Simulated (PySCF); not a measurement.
# Two structures, one formula

Two relaxed structures of CH2OSSi, closed shell (PBE0-D4/def2-TZVP; forces vanish, vibrations not checked).

A:

Si1  (0.034, -0.458, 0.118)
C2  (-0.083, 1.151, -0.337)
O3  (0.353, -1.456, 1.379)
S4  (-0.013, -2.485, -0.074)
H5  (-0.340, 1.411, -1.355)
H6  (0.097, 1.944, 0.377)
(Å)

B:

| atom | x (Å) | y (Å) | z (Å) |
| --- | --- | --- | --- |
| Si1 | 0.2336 | 1.0319 | -0.3659 |
| C2 | 0.0112 | -0.6032 | 0.2235 |
| O3 | 0.2521 | -1.3744 | 1.2779 |
| S4 | -0.0127 | -2.2714 | -0.2163 |
| H5 | -0.5076 | 1.2008 | -1.6338 |
| H6 | -0.0192 | 2.0439 | 0.6850 |

PySCF 2.14 with density fitting (its default auxiliary sets; JK sets also for MP2 and CCSD(T)); basis: def2-TZVPP; cores frozen in the correlated methods. B3LYP uses VWN-RPA correlation.

Problem. Which structure is lower at CCSD(T), and by how much? (An estimate is asked for; the value comes from the calculation.)

Solution. The calculation gives: A, by 194.1 kJ/mol (electronic energy, against the other). By their contacts, A is CH₂OSSi ([CH2][Si]1[O][S]1) and B is CH₂OSSi ([SiH2][C]1[O][S]1).

All methods give the same order:

```csv
method,E(B) − E(A) (kJ/mol)
PBE-D4,173.8
r2SCAN-D4,191.0
PBE0-D4,193.3
B3LYP-D4,191.8
wB97M-V,209.7
HF,231.8
MP2,203.6
CCSD,206.0
CCSD(T),194.1
```

The T1 diagnostic stays at or below 0.019. The restricted Hartree–Fock reference is unstable towards an unrestricted one at one or more of these structures.

Labels in which every atom is bracketed show which atoms are joined, not bond orders.

For scale, one of the runs: CCSD(T)/def2-TZVPP, 174 basis functions, launched by `OMP_NUM_THREADS=2 python run.py`. Time: 3.2 min of wall clock on 2 CPU threads of an AMD EPYC 7B13; the host was shared. Peak host memory: 1.5 GiB.
